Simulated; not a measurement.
The numbers below are computed, except where a source is named.
Species: Mo+. Configuration: [Kr] 4d5.

Code: a radial shooting solver on a logarithmic mesh with Libxc functionals. Model: Dirac Kohn-Sham, BLYP, spin-unpolarised, spherical densities, finite nucleus; open shells are shared between the two j in proportion to 2j + 1; Fermi nuclear charge, rms radius 4.4091 fm.

Energy parts (Ry):
part                        energy
total                  -8098.84719
kinetic                 8398.01582
electron-nucleus      -19546.07870
Hartree                 3297.37085
exchange-correlation    -248.15516

Orbitals (lengths in bohr, moments of r in powers of bohr):
| orbital | occ. | eigenvalue (Ry) | <r^4> | <r^2> | <r> |
|---|---|---|---|---|---|
| 1s1/2 | 2 | -1456.970 | 7.207e-06 | 0.001669 | 0.03516 |
| 2s1/2 | 2 | -206.1547 | 0.001333 | 0.02779 | 0.1534 |
| 2p1/2 | 2 | -189.7184 | 0.0008856 | 0.02098 | 0.1307 |
| 2p3/2 | 4 | -181.8813 | 0.0009915 | 0.02235 | 0.1353 |
| 3s1/2 | 2 | -35.47901 | 0.06893 | 0.2108 | 0.4288 |
| 3p1/2 | 2 | -29.22490 | 0.07143 | 0.2090 | 0.4235 |
| 3p3/2 | 4 | -27.93476 | 0.07850 | 0.2193 | 0.4340 |
| 3d3/2 | 4 | -16.87021 | 0.08216 | 0.2056 | 0.4133 |
| 3d5/2 | 6 | -16.62594 | 0.08472 | 0.2090 | 0.4168 |
| 4s1/2 | 2 | -5.22229 | 2.949 | 1.391 | 1.107 |
| 4p1/2 | 2 | -3.44791 | 4.643 | 1.700 | 1.217 |
| 4p3/2 | 4 | -3.26432 | 5.159 | 1.790 | 1.248 |
| 4d3/2 | 2 | -0.77154 | 40.87 | 4.400 | 1.892 |
| 4d5/2 | 3 | -0.75578 | 43.05 | 4.513 | 1.915 |
| 5s1/2 | 0 | -0.73181 | 225.6 | 12.07 | 3.263 |
| 5p1/2 | 0 | -0.45163 | 585.3 | 19.19 | 4.104 |
| 5p3/2 | 0 | -0.43856 | 638.0 | 20.07 | 4.198 |

The highest occupied level is 4d5/2 at -10.283 eV. The density falls to 0.001 e/bohr^3 at r = 4.03 bohr. The electron density at the nucleus is 9.088e+04 e/bohr^3.

The calculation behind this took 0.17 s of wall time on one thread (processor not recorded).
